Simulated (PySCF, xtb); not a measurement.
C₂H₁₁ClO₂Si₃, SMILES C[Si](C)(O[SiH3])O[SiH2]Cl. One conformer was computed; it need not be the lowest.

Harmonic wavenumbers (cm⁻¹) from GFN2-xTB (xtb) at its own minimum, in rising order: 21, 35, 40, 64, 68, 82, 94, 103, 137, 158, 186, 211, 277, 297, 479, 513, 528, 597, 604, 623, 630, 713, 733, 761, 764, 776, 784, 792, 814, 837, 849, 864, 1040, 1087, 1375, 1376, 1477, 1479, 1481, 1483, 2229, 2255, 2280, 2287, 2318, 3033, 3043, 3047, 3051, 3054, 3058.

**Question.** What does PBE0-D3(BJ)/def2-SVP (PySCF 2.14.0) give at its own minimum? (Estimate from the structure and the level; the computed values follow.)

**Answer.** 31, 44, 52, 61, 86, 127, 138, 162, 166, 190, 224, 255, 314, 367, 516, 545, 623, 646, 692, 706, 729, 732, 737, 749, 820, 839, 856, 915, 945, 957, 968, 989, 1070, 1108, 1271, 1273, 1421, 1422, 1429, 1435, 2235, 2245, 2248, 2274, 2289, 3059, 3064, 3166, 3168, 3171, 3174. Paired by order, the mean absolute difference is 56 cm⁻¹ and the zero-point energies are 78.5 and 81.1 kcal/mol.
